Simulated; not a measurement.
A nudged elastic band was laid between two geometries of BH5O2Si + H2S (12 atoms, charge 0, multiplicity 1).

These are results of an electronic-structure code, RKS PBE0-D4/def2-SVP, not measurements.

```
movable images  : 7
climbing image  : yes
spring          : 5.0 eV/Å²
optimiser       : quadratic models (default)
start path      : through a guess of the saddle point
force threshold : 0.03 eV/Å
iteration limit : 60
end points      : relaxed
```

Image 0:

```xyz
12
Properties=species:S:1:pos:R:3
B -0.693 -0.786 -0.045
Si 1.319 -0.720 0.265
O -1.157 -0.581 -1.310
O -1.613 -1.055 0.924
H 0.952 2.660 -0.407
S -0.322 2.622 0.037
H 1.641 -0.220 1.642
H 2.023 0.144 -0.732
H 1.914 -2.094 0.159
H -2.120 -0.668 -1.343
H -1.234 -1.142 1.803
H -0.712 1.839 -0.993
```

Image 8:

```xyz
12
Properties=species:S:1:pos:R:3
B -1.646 0.051 0.010
Si 2.233 -0.198 0.032
O -0.784 -0.463 -0.908
O -2.411 -0.795 0.750
H 1.446 0.924 0.620
S -1.742 1.864 0.223
H 3.648 -0.101 0.506
H 2.217 -0.123 -1.458
H 1.674 -1.508 0.484
H -0.829 -1.427 -0.928
H -2.992 -0.364 1.384
H -0.813 2.140 -0.715
```

(1) Which bonds break or form, and what moves?

(2) What energy profile does the band end with?

(3) What is the geometry of the highest image?

## Answers

(1) Bonds broken: B1–Si2, H5–S6. Bonds formed: B1–S6, Si2–H5. BH5O2Si + H2S becomes BH3O2S + H4Si.

(2) It converged. The highest image is number 3 of 0 to 8, 1.44 eV above the first end and 2.22 eV above the last; the last end lies 0.79 eV below the first. Neighbouring images differ by up to 1.7 eV, so the band resolves the path poorly. A vibrational analysis at the climbing image gives one clearly imaginary mode, 901i cm⁻¹: a first-order saddle point. The orbitals stay closed-shell, which can raise the energy where a bond breaks towards radicals; this wasn't checked here.

```tsv
image	path coordinate (Å)	energy (eV)	B1–Si2 (Å)	H5–S6 (Å)	B1–S6 (Å)
0	0.00	0.00	2.04	1.35	3.43
1	1.01	0.05	2.04	1.35	3.33
2	2.02	0.29	2.05	1.36	3.06
3	3.03	1.44	2.22	1.68	2.26
4	4.15	-0.25	3.01	2.37	1.86
5	5.27	-0.72	3.55	2.95	1.83
6	6.40	-0.75	3.68	3.28	1.83
7	7.52	-0.78	3.71	3.36	1.83
8	8.64	-0.79	3.89	3.35	1.83
```

(3) 
```xyz
12
Properties=species:S:1:pos:R:3
B -0.663 -0.146 -0.046
Si 1.513 -0.528 0.165
O -0.941 -0.505 -1.343
O -1.324 -0.753 1.004
H 0.282 0.882 0.113
S -0.878 2.096 0.173
H 2.010 -0.243 1.546
H 2.431 0.092 -0.836
H 1.433 -2.002 -0.053
H -1.850 -0.820 -1.413
H -1.236 -0.317 1.855
H -0.776 2.245 -1.164
```

Run time: 5.2 min on 2 threads of Arm Neoverse V2 (shared host), peak memory 0.26 GiB.
